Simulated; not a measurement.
Polarisabilities and homonuclear dispersion coefficients (atomic units). Level of theory: scalar-relativistic Kohn-Sham, LDA (Slater exchange, Perdew-Wang correlation), spin-polarised, spherical densities, finite nucleus; open shells are filled with parallel spins first (spin-orbit coupling, left out, can overturn this in heavy ions); Fermi nuclear charge, rms radius of each element as measured or else 0.836 A^(1/3) + 0.57 fm (a radial shooting solver on a logarithmic mesh with Libxc functionals). Response by self-consistent Sternheimer equations with the Hartree and adiabatic LDA kernel, the relativistic mass of each level held fixed and spin-orbit coupling left out. For heavy and open-shell atoms this level of theory can miss by tens of per cent. "Uncoupled" leaves out the induced potential. Quadrupole and octupole values are given only where no p, d or f shell is open.

| species | configuration | alpha1 (bohr^3) | alpha1, uncoupled | C6 | recommended alpha1 |
|---|---|---|---|---|---|
| Hs | [Rn] 5f14 6d6 7s2 | 45.79 | 97.05 | 574.5 | 36 +/- 4 |
| Hs+ | [Rn] 5f14 6d5 7s2 | 27.98 | 55.11 | 300.7 | - |
| Hs2+ | [Rn] 5f14 6d5 7s1 | 17.74 | 30.57 | 155.9 | - |
| Hs3+ | [Rn] 5f14 6d4 7s1 | 12.90 | 21.36 | 99.31 | - |
| Hs4+ | [Rn] 5f14 6d4 | 7.178 | 11.35 | 47.25 | - |
| Hs5+ | [Rn] 5f14 6d3 | 5.167 | 8.285 | 30.96 | - |
| Hs6+ | [Rn] 5f14 6d2 | 3.798 | 6.288 | 20.97 | - |

Recommended values: Schwerdtfeger and Nagle, table of static dipole polarisabilities (2023 update), measured or computed.

Time and hardware: 7 timed runs behind this took 2.4 to 2.9 s of wall time each (median 2.6 s), on one thread (processor not recorded).
